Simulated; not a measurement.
A set of 12 reactions (redistribution), with CCSD(T)/CBS values in kJ/mol:

| reaction | ΔE |
| --- | --- |
| `C[CH2][Sn][CH3]` + `CO[SiH2]C#N` → `C[O][Sn][CH3]` + `CC[SiH2]C#N` | -9.0 |
| `C[SiH](Cl)S[SiH2]Cl` + `O=C=N[SiH2]O` → `C[SiH](Cl)N=C=O` + `O[SiH2]S[SiH2]Cl` | -0.5 |
| `C[AsH]C` + `[SiH3]BB1CC1` → `C[AsH]B1CC1` + `CB[SiH3]` | -20.1 |
| `[SiH3][SiH](S)[AsH2]` + `[NH2][InH2]` → `[AsH2][InH2]` + `N[SiH]([SiH3])S` | -63.3 |
| `[Cl][GeH2][SeH]` + `BCBC` → `B[CH2][GeH2][SeH]` + `CBCl` | -25.4 |
| `NB(Cl)Cl` + `[BH2][GeH2][SiH3]` → `[SiH3][GeH2][B](Cl)Cl` + `BN` | -28.0 |
| `C[BH][ZnH]` + `COBCS` → `CO[BH][ZnH]` + `CBCS` | -16.6 |
| `C[Se][SiH3]` + `B/C=C/B` → `B/C=C/[Se][SiH3]` + `BC` | -14.3 |
| `NC[SiH](N)O` + `N[SiH2][SiH3]` → `N[SiH2][SiH](N)O` + `NC[SiH3]` | 25.8 |
| `ClBB[SeH]` + `[OH][AlH][CH2]F` → `[OH][AlH][BH][SeH]` + `FCBCl` | -20.1 |
| `[OH][Zn][SiH3]` + `[AlH2][B]([SiH3])O[SiH3]` → `[OH][Zn][O][SiH3]` + `[AlH2][B]([SiH3])[SiH3]` | 89.7 |
| `C=[C](C)[AlH2]` + `BC(B)=C` → `B[C](=C)[AlH2]` + `BC(=C)C` | -7.6 |

Calculated with an electronic-structure code (gas phase, PBE0-D4/def2-TZVP geometries, no zero-point term in ΔE). CCSD(T)/CBS adds triple-zeta CCSD(T) − MP2 to the extrapolated MP2 energy (def2 sets, frozen cores). This one scheme is used for every species. Double bonds are as drawn, so ΔE can hold a change between cis and trans. Functionals use def2-TZVPP. B3LYP here is the variant with VWN-RPA as its local correlation; programs differ in this. def2 core potentials past Kr. For As, Ge, In, Se, Sn outer-core shells are correlated without core-valence functions, which leaves a few kJ/mol of doubt a bond. Scalar relativity is left out up to krypton. Each species was taken in one conformer, which may not be the lowest. Close contacts that the SMILES don't draw, and that count in the energies: S···B 2.15 Å in `CBCS`.

Task: Give the mean, mean absolute and largest difference (level minus CCSD(T)/CBS, kJ/mol) for: PBE-D4, r2SCAN-D4, PBE0-D4, B3LYP-D4, ωB97X-V, B2PLYP, r2SCAN, B3LYP, SCS-MP2/def2-TZVPP, CCSD/def2-TZVPP, CCSD(T)/def2-TZVPP, SCS-MP2/def2-QZVPP, HF/CBS(def2), CCSD/CBS(def2). (An estimate is asked.)

Result: Computed: 
| level | mean | mean absolute | largest |
| --- | --- | --- | --- |
| PBE-D4 | -0.8 | 8.2 | 20.6 |
| r2SCAN-D4 | -0.3 | 5.1 | -13.2 |
| PBE0-D4 | 0.1 | 4.3 | 14.5 |
| B3LYP-D4 | 1.6 | 4.7 | 12.9 |
| ωB97X-V | 1.1 | 2.7 | 8.5 |
| B2PLYP | 0.6 | 2.9 | -5.4 |
| r2SCAN | -0.3 | 5.2 | -12.6 |
| B3LYP | 1.9 | 5.6 | 12.1 |
| SCS-MP2/def2-TZVPP | -0.1 | 1.7 | -6.6 |
| CCSD/def2-TZVPP | 0.9 | 3.0 | 7.8 |
| CCSD(T)/def2-TZVPP | 0.0 | 1.2 | 4.6 |
| SCS-MP2/def2-QZVPP | 0.0 | 2.0 | -7.0 |
| HF/CBS(def2) | 4.8 | 13.9 | 31.6 |
| CCSD/CBS(def2) | 1.0 | 2.8 | 6.0 |

The largest T1 diagnostic in the set is 0.017, for `C[O][Sn][CH3]` (customary mark 0.02).

CCSD(T)/CBS is a level of theory with its own doubt, and the functionals carry their triple-zeta basis error, so these figures describe this set and don't rank the functionals.

Wall times of runs on species here (6 to 13 atoms): PBE-D4/def2-TZVPP single point (48 runs), 0.7 to 6.5 s each on 2 to 4 threads, plus one NVIDIA H100 GPU for 3 of the runs; B3LYP-D4/def2-TZVPP single point (48 runs), 0.8 to 11 s each on 2 to 4 threads, plus one NVIDIA H100 GPU for 3 of the runs; wB97X-V/def2-TZVPP single point (48 runs), 1.8 to 18 s each on 2 to 4 threads, plus one NVIDIA H100 GPU for 3 of the runs; CCSD(T)/def2-QZVPP single point (5 runs), 6.5 to 32 s each on 2 threads, plus one NVIDIA H100 GPU for 4 of the runs; PBE0-D4/def2-TZVP relaxation (48 runs), 3.3 to 97 s each on 2 to 4 threads, plus one NVIDIA H100 GPU for 5 of the runs; PBE0-D4/def2-TZVP vibrational analysis (37 runs), 9 s to 4 min each on 2 to 4 threads, plus one NVIDIA H100 GPU for one of the runs. They ran on various AMD EPYC, Arm Neoverse and Intel Xeon processors (where recorded). Some hosts and some GPUs were shared, and the program was a development build.
